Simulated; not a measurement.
Reactions of `CNC(C)N`.

Calculated with an electronic-structure code (gas phase, PBE0-D4/def2-TZVP geometries, no zero-point term in ΔE). CCSD(T)/CBS is the MP2 limit (def2-TZVPP, def2-QZVPP) plus CCSD(T) − MP2 in def2-TZVPP, frozen cores. This one scheme is used for every species. Functionals use def2-TZVPP. def2 core potentials past Kr. For As, Ga, Ge, In, Se outer-core shells are correlated without core-valence functions, which leaves a few kJ/mol of doubt a bond. Scalar relativity is left out up to krypton. One conformer a species, not always the lowest. Close contacts that the SMILES don't draw, and that count in the energies: Ga···N 2.54 Å in `C[CH](N)[GaH2]`.

```json
{"reaction": "`CNC(C)N` + `[SiH3]C[AsH2]` → `C[AsH]C[SiH3]` + `CC(N)N`", "ωB97M-V (kJ/mol)": "-41", "r2SCAN-D4 (kJ/mol)": "-42"}
{"reaction": "`CNC(C)N` + `[OH][In]([OH])[OH]` → `C[O][In]([OH])[OH]` + `CNCN`", "ωB97M-V (kJ/mol)": "77", "r2SCAN-D4 (kJ/mol)": "74"}
{"reaction": "`CNC(C)N` + `[OH][Ge][Cl]` → `C[O][Ge][Cl]` + `CC(N)N`", "ωB97M-V (kJ/mol)": "25", "r2SCAN-D4 (kJ/mol)": "23"}
{"reaction": "`CNC(C)N` + `[GaH3]` → `C[CH](N)[GaH2]` + CH₃NH₂", "ωB97M-V (kJ/mol)": "-1", "r2SCAN-D4 (kJ/mol)": "-11"}
{"reaction": "`CNC(C)N` + `[F][Al]([Cl])[SeH]` → `C[Se][Al]([F])[Cl]` + `CNCN`", "ωB97M-V (kJ/mol)": "23", "r2SCAN-D4 (kJ/mol)": "22"}
{"reaction": "`CNC(C)N` + NH₃ → `CC(N)N` + CH₃NH₂", "ωB97M-V (kJ/mol)": "14", "r2SCAN-D4 (kJ/mol)": "14"}
{"reaction": "`CNC(C)N` + H₂O → `CNC(N)O` + CH₄", "ωB97M-V (kJ/mol)": "-6", "r2SCAN-D4 (kJ/mol)": "-10"}
```

Task: Give the CCSD(T)/CBS values in the same order. (Estimate.)

Result: The calculation gave: -45, 79, 24, -12, 24, 14, 4 kJ/mol.

Largest T1 diagnostic: 0.017, for `[OH][In]([OH])[OH]`.

Wall times of runs on species here (3 to 15 atoms): PBE0-D4/def2-TZVPP single point (18 runs), 0.2 to 7 s each on 2 to 4 threads; PBE0-D4/def2-TZVP vibrational analysis (16 runs), 0.8 s to 4.6 min each on 2 to 4 threads, plus one NVIDIA H100 GPU for one of the runs. They ran on various AMD EPYC, Arm Neoverse and Intel Xeon processors (where recorded). Some hosts and some GPUs were shared, and the program was a development build.
